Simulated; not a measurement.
All-electron atom: Li in [He] 2s1.

Calculated with a radial shooting solver on a logarithmic mesh with Libxc functionals: non-relativistic Kohn-Sham, PBE, spin-polarised, spherical densities, point nucleus; open shells are filled with parallel spins first.

Energy parts (hartree):
| part | energy |
|---|---|
| total | -7.46218 |
| kinetic | 7.41580 |
| electron-nucleus | -17.12696 |
| Hartree | 4.05129 |
| exchange-correlation | -1.80231 |

Orbitals (lengths in bohr, moments of r in powers of bohr):
\begin{tabular}{lrrr}
orbital & occ. & eigenvalue (hartree) & <1/r> \\ \hline
1s up & 1 & -1.90129 & 2.673 \\
1s down & 1 & -1.89298 & 2.673 \\
2s up & 1 & -0.11862 & 0.3625 \\
\end{tabular}

The highest occupied level is 2s up at -3.228 eV. Spin moment in Bohr magnetons: 1.

The run behind this needed 0.09 s on one thread (processor not recorded).
